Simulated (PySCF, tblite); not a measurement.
Isomers of C6H9PS. Computed values, GFN2-xTB/tblite, gas phase, harmonic and unscaled. Against measured fundamentals such values can be off by several per cent, at times by over 20. Modes of hydrogen on phosphorus can be 10 to 20 % off. One conformer each.

Electronic energies: PBE0/pcSseg-1 single points on the GFN2-xTB geometries (PySCF, gas phase).

```json
{"SMILES": "Cc1pc(C)c(C)s1", "electronic energy, lowest = 0 (kcal/mol)": "0.0"}
{"SMILES": "C=CC1=C[P@@H](=S)CC1", "electronic energy, lowest = 0 (kcal/mol)": "7.6"}
{"SMILES": "C=CC1=CC[P@H](=S)C1", "electronic energy, lowest = 0 (kcal/mol)": "6.2"}
{"SMILES": "CCc1scpc1C", "electronic energy, lowest = 0 (kcal/mol)": "2.4"}
{"SMILES": "CC1=C[P@H](=S)C(C)=C1", "electronic energy, lowest = 0 (kcal/mol)": "5.3"}
```

Question: How do GFN2-xTB zero-point energies change the relative energies?

Answer: 
```tsv
SMILES	ZPE (kcal/mol)	of it from modes above 1550 cm⁻¹	electronic (kcal/mol)	with ZPE, lowest = 0 (kcal/mol)	lowest mode (cm⁻¹)	rings
Cc1pc(C)c(C)s1	82.7	38.7	0.0	0.0	88	1
CCc1scpc1C	83.4	38.9	2.4	3.1	56	1
CC1=C[P@H](=S)C(C)=C1	81.1	42.4	5.3	3.8	76	1
C=CC1=CC[P@H](=S)C1	81.0	42.4	6.2	4.6	59	1
C=CC1=C[P@@H](=S)CC1	81.5	42.4	7.6	6.4	57	1
```

The zero-point energies span 2.4 kcal/mol, from `C=CC1=CC[P@H](=S)C1` to `CCc1scpc1C`. The order is unchanged.

Question: And how do the electronic energies of GFN2-xTB itself compare?

Answer: `Cc1pc(C)c(C)s1` 6.7; `CCc1scpc1C` 8.9; `CC1=C[P@H](=S)C(C)=C1` 0.0; `C=CC1=CC[P@H](=S)C1` 6.2; `C=CC1=C[P@@H](=S)CC1` 6.9 kcal/mol, lowest = 0. Against the energies above, taken from the same isomer `Cc1pc(C)c(C)s1`, the largest difference is 12.0 kcal/mol.

Question: What do entropy and thermal enthalpy add at 298.15 K and 1 bar (rigid rotor, harmonic oscillator, one conformer each)?

Answer: 
| SMILES | point group | symmetry number | S (cal/(mol K)) | H − H(0) (kcal/mol) | ZPE + H − H(0) − TS (kcal/mol) |
| --- | --- | --- | --- | --- | --- |
| CCc1scpc1C | C1 | 1 | 95.3 | 6.47 | 61.5 |
| CC1=C[P@H](=S)C(C)=C1 | C1 | 1 | 96.8 | 6.65 | 58.9 |
| C=CC1=CC[P@H](=S)C1 | C1 | 1 | 93.2 | 6.16 | 59.4 |
| C=CC1=C[P@@H](=S)CC1 | C1 | 1 | 93.4 | 6.16 | 59.8 |

Not tabulated: `Cc1pc(C)c(C)s1` (point group not settled).

Wall time of the runs with 17 atoms in the input, where recorded: PBE0/pcSseg-1 NMR shielding in PySCF (5 runs), 38 s to 1.9 min each. They ran on one thread of Arm Neoverse V1 or Intel Xeon Platinum 8259CL (where recorded). Each time covers all that its run computed. Some hosts were shared with other jobs, which can slow a run.
